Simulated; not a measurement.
Reactions of ClFH₄N₂Zr (`[NH2][Zr]([NH2])([F])[Cl]`).

Isolated molecules relaxed with PBE0-D4/def2-TZVP; ΔE leaves out vibrations. CCSD(T)/CBS is the MP2 limit (def2-TZVPP, def2-QZVPP) plus CCSD(T) − MP2 in def2-TZVPP, frozen cores. This one scheme is used for every species. DFT in def2-TZVPP. def2 core potentials past Kr. For Cd, Hf, I, Re, Zr outer-core shells are correlated without core-valence functions, which leaves a few kJ/mol of doubt a bond. Each species was taken in one conformer, which may not be the lowest.

| reaction | ωB97M-V (kJ/mol) | PBE-D4 (kJ/mol) |
| --- | --- | --- |
| `[NH2][Zr]([NH2])([F])[Cl]` + HI → `[NH2][Zr]([F])([Cl])[I]` + NH₃ | -87 | -89 |
| `[NH2][Zr]([NH2])([F])[Cl]` + `[OH][Hf]([OH])([Cl])[Cl]` → `[NH2][Zr]([NH2])([Cl])[Cl]` + `[OH][Hf]([OH])([F])[Cl]` | -2 | -3 |
| `[NH2][Zr]([NH2])([F])[Cl]` + `[SiH3]CCI` → `[NH2][Zr]([NH2])([F])[I]` + `[SiH3]CCCl` | 23 | 24 |
| `[NH2][Zr]([NH2])([F])[Cl]` + `CC(N)O` → `[NH2][Zr]([OH])([F])[Cl]` + `CC(N)N` | -67 | -62 |
| `[NH2][Zr]([NH2])([F])[Cl]` + `[OH][Cd][Cl]` → `[NH2][Zr]([F])([Cl])[Cl]` + `[NH2][Cd][OH]` | 33 | 21 |
| `[NH2][Zr]([NH2])([F])[Cl]` + `C[O][Cd][NH2]` → `[NH2][Zr]([NH2])([NH2])[Cl]` + `C[O][Cd][F]` | 73 | 74 |
| `[NH2][Zr]([NH2])([F])[Cl]` + `NCBO` → `[NH2][Zr]([OH])([F])[Cl]` + `NBCN` | -46 | -41 |
| `[NH2][Zr]([NH2])([F])[Cl]` + HI → `[NH2][Zr]([NH2])([F])[I]` + HCl | 10 | 8 |
| `[NH2][Zr]([NH2])([F])[Cl]` + `C[SiH2]C(=N)Cl` → `[NH2][Zr]([F])([Cl])[Cl]` + `C[SiH2]C(=N)N` | -113 | -109 |
| `[NH2][Zr]([NH2])([F])[Cl]` + `[CH3][Re](=[O])(=[O])=[O]` → `[CH3][Zr]([NH2])([NH2])[Cl]` + `[O]=[Re](=[O])(=[O])[F]` | 167 | 153 |

Problem. Give the CCSD(T)/CBS values in the same order. (Best estimate.)

Solution. The calculation gave: -95, -4, 26, -68, 30, 69, -45, 4, -108, 170 kJ/mol.

Largest T1 diagnostic: 0.024, for `[O]=[Re](=[O])(=[O])[F]`.

Wall-clock times of runs on species here (2 to 13 atoms): PBE-D4/def2-TZVPP single point (27 runs), 0.25 to 20 s each on 2 to 4 threads, plus one NVIDIA H100 GPU for one of the runs; CCSD(T)/def2-TZVPP single point (27 runs), 0.25 s to 8.8 min each on 2 to 4 threads, plus one NVIDIA H100 GPU for 5 of the runs. They ran on various AMD EPYC, Arm Neoverse and Intel Xeon processors (where recorded). Some hosts and some GPUs were shared, and the program was a development build.
